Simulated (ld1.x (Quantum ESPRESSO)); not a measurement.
Reading a pseudo-wave (Th (Z = 90))

Columns: radius, all-electron u(r) and pseudo u(r) of the 6s shell (level -46.23 eV) of thorium in the configuration [Xe] 4f14 5d10 5f0 6s2 6p6 6d2 7s1.75 7p0.25; PBE, scalar-relativistic, PAW scheme, ld1.x (Quantum ESPRESSO) 7.5.

```json
{"r (bohr)": "0.213", "all-electron": "-0.2713", "pseudo": "-0.2704"}
{"r (bohr)": "0.425", "all-electron": "0.2481", "pseudo": "-0.5159"}
{"r (bohr)": "0.638", "all-electron": "0.4821", "pseudo": "-0.7184"}
{"r (bohr)": "0.850", "all-electron": "-0.1142", "pseudo": "-0.8611"}
{"r (bohr)": "1.062", "all-electron": "-0.6749", "pseudo": "-0.9373"}
{"r (bohr)": "1.275", "all-electron": "-0.9426", "pseudo": "-0.9474"}
{"r (bohr)": "1.488", "all-electron": "-0.9719", "pseudo": "-0.8987"}
{"r (bohr)": "1.700", "all-electron": "-0.8712", "pseudo": "-0.8053"}
{"r (bohr)": "1.912", "all-electron": "-0.7207", "pseudo": "-0.6844"}
{"r (bohr)": "2.125", "all-electron": "-0.5659", "pseudo": "-0.5528"}
{"r (bohr)": "2.338", "all-electron": "-0.4291", "pseudo": "-0.4268"}
{"r (bohr)": "2.550", "all-electron": "-0.3181", "pseudo": "-0.3182"}
{"r (bohr)": "2.762", "all-electron": "-0.2319", "pseudo": "-0.2319"}
{"r (bohr)": "2.975", "all-electron": "-0.1666", "pseudo": "-0.1666"}
{"r (bohr)": "3.188", "all-electron": "-0.1186", "pseudo": "-0.1186"}
{"r (bohr)": "3.400", "all-electron": "-0.0839", "pseudo": "-0.0839"}
{"r (bohr)": "3.613", "all-electron": "-0.0590", "pseudo": "-0.0590"}
{"r (bohr)": "3.825", "all-electron": "-0.0413", "pseudo": "-0.0413"}
{"r (bohr)": "4.038", "all-electron": "-0.0288", "pseudo": "-0.0288"}
{"r (bohr)": "4.250", "all-electron": "-0.0200", "pseudo": "-0.0200"}
{"r (bohr)": "4.462", "all-electron": "-0.0139", "pseudo": "-0.0139"}
{"r (bohr)": "4.675", "all-electron": "-0.0096", "pseudo": "-0.0096"}
{"r (bohr)": "4.888", "all-electron": "-0.0066", "pseudo": "-0.0066"}
{"r (bohr)": "5.100", "all-electron": "-0.0045", "pseudo": "-0.0045"}
{"r (bohr)": "5.313", "all-electron": "-0.0031", "pseudo": "-0.0031"}
{"r (bohr)": "5.525", "all-electron": "-0.0021", "pseudo": "-0.0021"}
```

Q: How many radial nodes do the two functions have?

A: The all-electron 6s function has n − l − 1 = 5 (the table is too coarse to show those close to the nucleus); the pseudo-wave has 0, since the states of the same l below it are removed with the core.

Q: At about which radius was the pseudo-wave matched?

A: 2.85 bohr. The columns agree to 0.0005 from 2.55 bohr on; several derivatives are matched, so the curves merge somewhat inside the radius.

Q: Is the pseudo-wave norm-conserving?

A: No, it belongs to a PAW set: the norm inside the radius is not constrained, and the difference is carried by the augmentation charge.

Timing: the calculation behind this took 1.9 s of wall time on one thread (processor not recorded).
